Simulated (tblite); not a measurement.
Method: GFN2-xTB as coded in tblite; computed harmonic values from a numerical Hessian at the method's own geometry, unscaled. This tight-binding method is rough: wavenumbers can miss measured ones by several per cent, in bad cases by 10 to 20. One conformer each. Open shells enter through the occupations alone, without spin polarisation, and single modes of such species can be off by tens of per cent. Thermal functions are those of the rigid rotor and harmonic oscillator, without mixing of conformers.

Question: Order these by their ideal-gas entropy at 298.15 K and 1 bar, highest first (J/(mol K)).
A. `COC1=C[CH][C@H](C)C1` [radical]
B. `C=CC[C@@H]1[CH]CCO1` [radical]
C. `[CH2][C@@]1(CO)C=C(C)C1` [radical]
D. `CCOC12C[C](C1)C2` [radical]

Answer: C (401.3), B (391.8), A (384.3), D (377.2).

```json
{"SMILES": "[CH2][C@@]1(CO)C=C(C)C1", "atoms": "19", "mass (u)": "111.08", "symmetry number": "1", "modes under 300 cm⁻¹": "7", "ZPE (kJ/mol)": "411.7", "S translation (J/(mol K))": "167.6", "S rotation": "118.4", "S vibration": "109.5", "S spin": "5.8", "S": "401.3", "Cp": "157.2"}
{"SMILES": "C=CC[C@@H]1[CH]CCO1", "atoms": "19", "mass (u)": "111.08", "symmetry number": "1", "modes under 300 cm⁻¹": "6", "ZPE (kJ/mol)": "417.0", "S translation (J/(mol K))": "167.6", "S rotation": "118.5", "S vibration": "100.0", "S spin": "5.8", "S": "391.8", "Cp": "141.2"}
{"SMILES": "COC1=C[CH][C@H](C)C1", "atoms": "19", "mass (u)": "111.08", "symmetry number": "1", "modes under 300 cm⁻¹": "6", "ZPE (kJ/mol)": "421.6", "S translation (J/(mol K))": "167.6", "S rotation": "118.0", "S vibration": "92.9", "S spin": "5.8", "S": "384.3", "Cp": "142.5"}
{"SMILES": "CCOC12C[C](C1)C2", "atoms": "19", "mass (u)": "111.08", "symmetry number": "1", "modes under 300 cm⁻¹": "4", "ZPE (kJ/mol)": "424.2", "S translation (J/(mol K))": "167.6", "S rotation": "117.4", "S vibration": "86.4", "S spin": "5.8", "S": "377.2", "Cp": "134.7"}
```

Entropies and Cp are for 298.15 K and 1 bar.

Timing: 4 timed runs behind this (GFN2-xTB harmonic vibrations; inputs of 19 atoms) took 0.49 to 0.66 s of wall time each, on one thread of various Arm Neoverse and Intel Xeon processors. The hosts were shared with other jobs, which can slow a run.
